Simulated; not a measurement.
The numbers below are computed, except where a source is named.
Fr76+, 11 electrons, occupied as [Ne] 3s1.

Level of theory: scalar-relativistic Kohn-Sham, LB94 model potential, spin-polarised, spherical densities, finite nucleus; open shells are filled with parallel spins first (spin-orbit coupling, left out, can overturn this in heavy ions); Fermi nuclear charge, rms radius 5.6951 fm (a radial shooting solver on a logarithmic mesh with Libxc functionals).

Energy parts (hartree):
kinetic: 19678.8584
electron-nucleus: -36871.6054
Hartree: 1070.0208
(The LB94 potential has no energy functional, so no total or exchange-correlation energy is given.)

Orbitals (lengths in bohr, moments of r in powers of bohr; r(max) is where P^2 peaks):
| orbital | occ. | eigenvalue (hartree) | <r> | <r^2> | r(max) |
|---|---|---|---|---|---|
| 1s up | 1 | -4009.446 | 0.01477 | 0.0003042 | 0.008944 |
| 1s down | 1 | -4009.128 | 0.01477 | 0.0003043 | 0.008945 |
| 2s down | 1 | -944.6879 | 0.06142 | 0.004472 | 0.05217 |
| 2s up | 1 | -944.6736 | 0.06138 | 0.004466 | 0.05216 |
| 2p down | 3 | -840.8388 | 0.05621 | 0.003855 | 0.04382 |
| 2p up | 3 | -840.8094 | 0.05617 | 0.003850 | 0.04381 |
| 3s down | 0 | -391.4395 | 0.1474 | 0.02481 | 0.1402 |
| 3s up | 1 | -390.8400 | 0.1476 | 0.02488 | 0.1404 |

The highest occupied level is 3s up at -10635.3 eV. The configuration is held as typed, so some empty levels lie below it. Spin moment in Bohr magnetons: 1. The density falls to 0.001 e/bohr^3 at r = 0.42 bohr.

Timing: the calculation behind this took 0.17 s of wall time on one thread (processor not recorded).
